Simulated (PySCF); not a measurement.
Field gradients from PBE0/pcSseg-1 densities (PySCF, non-relativistic) at GFN2-xTB geometries, isolated species, one conformer each; χzz is the principal value of largest magnitude, with Q(14N) = 0.02044 b, Q(35Cl) = −0.0817 b, Q(33S) = −0.0678 b. Where η is near 1, a small change in the tensor can flip the sign of χzz. GFN2-xTB bond lengths can be off by several hundredths of an ångström, more for odd bonds, and the gradients follow them. With a basis this small, the couplings can be 20 % off.

Question: These 14N couplings (χzz in MHz, η) are listed in rising order: (-5.591, 0.38); (-5.360, 0.10); (-4.906, 0.74); (-4.700, 0.31); (-3.916, 0.14); (-2.818, 0.16). Assign them to: the C=N nitrogen of `C=N[Si@H]1SC=C(C)S1`; N5 (nitrogen bridging silicon atoms) in `[SiH3:1][N:2]1[CH2:3][SiH2:4][N:5]([SiH2:6][Cl:7])[SiH2:8]1`; the pyridine-type nitrogen of `C[SiH2]c1ccc(Cl)cn1`; N6 (ring nitrogen) in `[CH3:1][O:2][c:3]1[n-:4][cH:5][n:6][c:7]1[CH3:8]`; N7 (nitrogen bonded to 2 C and P) in `[CH3:1][C:2]#[C:3][P@+:4]([CH3:5])([NH2:6])[N:7]([CH3:8])[CH3:9]`; the pyridine-type nitrogen of `[SiH3]SCc1cnsc1`.

Answer: -5.591 MHz, η 0.38: the pyridine-type nitrogen of `C[SiH2]c1ccc(Cl)cn1`; -5.360 MHz, η 0.10: N7 (nitrogen bonded to 2 C and P) in `[CH3:1][C:2]#[C:3][P@+:4]([CH3:5])([NH2:6])[N:7]([CH3:8])[CH3:9]`; -4.906 MHz, η 0.74: the C=N nitrogen of `C=N[Si@H]1SC=C(C)S1`; -4.700 MHz, η 0.31: the pyridine-type nitrogen of `[SiH3]SCc1cnsc1`; -3.916 MHz, η 0.14: N6 (ring nitrogen) in `[CH3:1][O:2][c:3]1[n-:4][cH:5][n:6][c:7]1[CH3:8]`; -2.818 MHz, η 0.16: N5 (nitrogen bridging silicon atoms) in `[SiH3:1][N:2]1[CH2:3][SiH2:4][N:5]([SiH2:6][Cl:7])[SiH2:8]1`.

Question: These 35Cl couplings (χzz in MHz, η) are listed in rising order: (-79.55, 0.05); (-75.78, 0.10); (-71.88, 0.24); (-41.02, 0.03); (-37.72, 0.12). Assign them to: the silicon-bound chlorine of `[SiH3]N1C[SiH2]N([SiH2]Cl)[SiH2]1`; the vinyl chlorine of `CCCC1=CC=C/C1=C/Cl`; the alkyl chlorine of `O=C1OC[C@](F)(CCl)O1`; the silicon-bound chlorine of `C=CCC[Si](P)(P)Cl`; Cl1 (aryl chlorine) in `[Cl:1][c:2]1[cH:3][cH:4][p:5][c:6]([Cl:7])[p:8]1`.

Answer: -79.55 MHz, η 0.05: the alkyl chlorine of `O=C1OC[C@](F)(CCl)O1`; -75.78 MHz, η 0.10: Cl1 (aryl chlorine) in `[Cl:1][c:2]1[cH:3][cH:4][p:5][c:6]([Cl:7])[p:8]1`; -71.88 MHz, η 0.24: the vinyl chlorine of `CCCC1=CC=C/C1=C/Cl`; -41.02 MHz, η 0.03: the silicon-bound chlorine of `C=CCC[Si](P)(P)Cl`; -37.72 MHz, η 0.12: the silicon-bound chlorine of `[SiH3]N1C[SiH2]N([SiH2]Cl)[SiH2]1`.

Question: These 33S couplings (χzz in MHz, η) are listed in rising order: (-34.70, 0.45); (-1.606, 0.53); (32.06, 0.98); (39.46, 0.94); (45.20, 0.72). Assign them to: S8 (sulfur bonded to C and Si) in `[CH3:1][Si@@H:2]1[S:3][CH2:4][C@@H:5]([C:6]#[N:7])[S:8]1`; S7 (ring sulfur) in `[SiH3:1][S:2][CH2:3][c:4]1[cH:5][n:6][s:7][cH:8]1`; S3 (disulfide sulfur) in `[CH3:1][S:2][S:3]/[CH:4]=[CH:5]\[SiH2:6][C:7]#[N:8]`; the sulfur bonded to 3 C and O of `C[S+](C)(=O)C/C=C\C#N`; S4 (sulfur bonded to C and Si) in `[CH2:1]=[N:2][Si@H:3]1[S:4][CH:5]=[C:6]([CH3:7])[S:8]1`.

Answer: -34.70 MHz, η 0.45: S7 (ring sulfur) in `[SiH3:1][S:2][CH2:3][c:4]1[cH:5][n:6][s:7][cH:8]1`; -1.606 MHz, η 0.53: the sulfur bonded to 3 C and O of `C[S+](C)(=O)C/C=C\C#N`; 32.06 MHz, η 0.98: S4 (sulfur bonded to C and Si) in `[CH2:1]=[N:2][Si@H:3]1[S:4][CH:5]=[C:6]([CH3:7])[S:8]1`; 39.46 MHz, η 0.94: S8 (sulfur bonded to C and Si) in `[CH3:1][Si@@H:2]1[S:3][CH2:4][C@@H:5]([C:6]#[N:7])[S:8]1`; 45.20 MHz, η 0.72: S3 (disulfide sulfur) in `[CH3:1][S:2][S:3]/[CH:4]=[CH:5]\[SiH2:6][C:7]#[N:8]`.

All sites together:

```tsv
nucleus	site	Vzz (au)	η	χzz (MHz)
14N	the C=N nitrogen of C=N[Si@H]1SC=C(C)S1	-1.021	0.74	-4.906
14N	N5 (nitrogen bridging silicon atoms) in [SiH3:1][N:2]1[CH2:3][SiH2:4][N:5]([SiH2:6][Cl:7])[SiH2:8]1	-0.587	0.16	-2.818
14N	the pyridine-type nitrogen of C[SiH2]c1ccc(Cl)cn1	-1.164	0.38	-5.591
14N	N6 (ring nitrogen) in [CH3:1][O:2][c:3]1[n-:4][cH:5][n:6][c:7]1[CH3:8]	-0.815	0.14	-3.916
14N	N7 (nitrogen bonded to 2 C and P) in [CH3:1][C:2]#[C:3][P@+:4]([CH3:5])([NH2:6])[N:7]([CH3:8])[CH3:9]	-1.116	0.10	-5.360
14N	the pyridine-type nitrogen of [SiH3]SCc1cnsc1	-0.979	0.31	-4.700
35Cl	the silicon-bound chlorine of [SiH3]N1C[SiH2]N([SiH2]Cl)[SiH2]1	1.965	0.12	-37.72
35Cl	the vinyl chlorine of CCCC1=CC=C/C1=C/Cl	3.744	0.24	-71.88
35Cl	the alkyl chlorine of O=C1OC[C@](F)(CCl)O1	4.144	0.05	-79.55
35Cl	the silicon-bound chlorine of C=CCC[Si](P)(P)Cl	2.137	0.03	-41.02
35Cl	Cl1 (aryl chlorine) in [Cl:1][c:2]1[cH:3][cH:4][p:5][c:6]([Cl:7])[p:8]1	3.947	0.10	-75.78
33S	S8 (sulfur bonded to C and Si) in [CH3:1][Si@@H:2]1[S:3][CH2:4][C@@H:5]([C:6]#[N:7])[S:8]1	-2.477	0.94	39.46
33S	S7 (ring sulfur) in [SiH3:1][S:2][CH2:3][c:4]1[cH:5][n:6][s:7][cH:8]1	2.178	0.45	-34.70
33S	S3 (disulfide sulfur) in [CH3:1][S:2][S:3]/[CH:4]=[CH:5]\[SiH2:6][C:7]#[N:8]	-2.837	0.72	45.20
33S	the sulfur bonded to 3 C and O of C[S+](C)(=O)C/C=C\C#N	0.101	0.53	-1.606
33S	S4 (sulfur bonded to C and Si) in [CH2:1]=[N:2][Si@H:3]1[S:4][CH:5]=[C:6]([CH3:7])[S:8]1	-2.012	0.98	32.06
```

Run times: 13 timed runs behind this (PBE0/pcSseg-1 NMR shielding; inputs of 10 to 23 atoms) took 20 s to 2.1 min of wall time each (median 65 s), on one thread of various AMD EPYC, Arm Neoverse and Intel Xeon processors (where recorded). Some hosts were shared, so the times are rough.
